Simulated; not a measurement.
Basis-set series for CH₆O₂Si₂ (`[SiH3]OC1O[SiH2]1`). Charge 0, multiplicity 1. All single points use the PBE0-D4/def2-TZVP geometry. It is one conformer, not always the lowest.

```json
{"functional": "PBE0-D4", "basis": "def2-TZVPP", "functions": "261", "energy (Eh)": "-770.79985", "HOMO (eV)": "-7.24", "LUMO (eV)": "-0.75"}
{"functional": "PBE0-D4", "basis": "def2-QZVPP", "functions": "491", "energy (Eh)": "-770.83112", "HOMO (eV)": "-7.26", "LUMO (eV)": "-0.85"}
{"functional": "ωB97M-V", "basis": "def2-TZVPP", "functions": "261", "energy (Eh)": "-771.14020", "HOMO (eV)": "-9.47", "LUMO (eV)": "1.00"}
{"functional": "ωB97M-V", "basis": "def2-QZVPP", "functions": "491", "energy (Eh)": "-771.16923", "HOMO (eV)": "-9.49", "LUMO (eV)": "0.74"}
```

**Question.** Give the rows for def2-SVP. (An estimate is asked.)

**Answer.** The calculation gave: 
```
functional     basis  functions  energy (Eh)  HOMO (eV)  LUMO (eV)
   PBE0-D4  def2-SVP        108   -770.35858      -7.21      -0.42
   ωB97M-V  def2-SVP        108   -770.69178      -9.41       1.52
```

Positive LUMOs are unbound and depend on the basis.

Computed with an electronic-structure code.

Wall times of runs on this molecule (11 atoms): PBE0-D4/def2-SVP single point, 1.1 s; PBE0-D4/def2-QZVPP single point, 9.5 s; wB97M-V/def2-TZVPP single point, 13 s; PBE0-D4/def2-TZVP vibrational analysis, 2.7 min. They ran on 4 threads of Arm Neoverse V2. The hosts were shared, so the times are rough. The program was a development build.
